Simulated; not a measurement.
Reactions of `F[SiH](F)S[SiH3]`.

Isolated molecules relaxed with PBE0-D4/def2-TZVP; ΔE leaves out vibrations. CCSD(T)/CBS is the MP2 limit (def2-TZVPP, def2-QZVPP) plus CCSD(T) − MP2 in def2-TZVPP, frozen cores. This one scheme is used for every species. DFT in def2-TZVPP. Elements past krypton have def2 core potentials. For Ga, Ge, Sn outer-core shells are correlated without core-valence functions, which leaves a few kJ/mol of doubt a bond. Scalar relativity is left out up to krypton. Each species was taken in one conformer, which may not be the lowest.

| reaction | CCSD(T)/CBS(def2) (kcal/mol) |
| --- | --- |
| `F[SiH](F)S[SiH3]` + `C=C=N` → `C=C=N[SiH](F)F` + `[SiH3]S` | ? |
| `F[SiH](F)S[SiH3]` + `[OH][Sn][O][SiH3]` → `[SiH3][O][Sn][O][SiH3]` + `F[SiH](F)S` | -10.1 |
| `F[SiH](F)S[SiH3]` + `C=C[SiH2]O` → `C=C[SiH2]O[SiH](F)F` + `[SiH3]S` | -18.2 |
| `F[SiH](F)S[SiH3]` + `NCS` → `[SiH3]NCS` + `F[SiH](F)S` | 3.2 |
| `F[SiH](F)S[SiH3]` + `OCF` → `FCO[SiH3]` + `F[SiH](F)S` | -4.3 |
| `F[SiH](F)S[SiH3]` + `[SH][GeH3]` → `F[SiH](F)[S][GeH3]` + `[SiH3]S` | ? |
| `F[SiH](F)S[SiH3]` + `FC1NCO1` → `FC1OCN1[SiH3]` + `F[SiH](F)S` | 3.4 |
| `F[SiH](F)S[SiH3]` + `N[SiH](O)O` → `O[SiH](O)N[SiH](F)F` + `[SiH3]S` | -3.9 |
| `F[SiH](F)S[SiH3]` + `[NH2][GaH][OH]` → `[NH2][GaH][O][SiH3]` + `F[SiH](F)S` | ? |
| `F[SiH](F)S[SiH3]` + H–F → `F[SiH](F)F` + `[SiH3]S` | -20.9 |

Task: Fill in the missing values. (Best estimate.)

Result: The calculation gave: `F[SiH](F)S[SiH3]` + `C=C=N` → `C=C=N[SiH](F)F` + `[SiH3]S`: -1.7 kcal/mol; `F[SiH](F)S[SiH3]` + `[SH][GeH3]` → `F[SiH](F)[S][GeH3]` + `[SiH3]S`: -0.8 kcal/mol; `F[SiH](F)S[SiH3]` + `[NH2][GaH][OH]` → `[NH2][GaH][O][SiH3]` + `F[SiH](F)S`: -10.1 kcal/mol.

Largest T1 diagnostic: 0.016, for `[OH][Sn][O][SiH3]`.

Wall-clock times of runs on species here (2 to 13 atoms): PBE0-D4/def2-TZVPP single point (23 runs), 0.15 to 8 s each on 2 to 4 threads, plus one NVIDIA H100 GPU for 3 of the runs; PBE0-D4/def2-TZVP vibrational analysis (17 runs), 1.2 s to 4 min each on 2 to 4 threads, plus one NVIDIA H100 GPU for one of the runs. They ran on various AMD EPYC, Arm Neoverse and Intel Xeon processors (where recorded). Some hosts and some GPUs were shared with other jobs. The program was a development build.
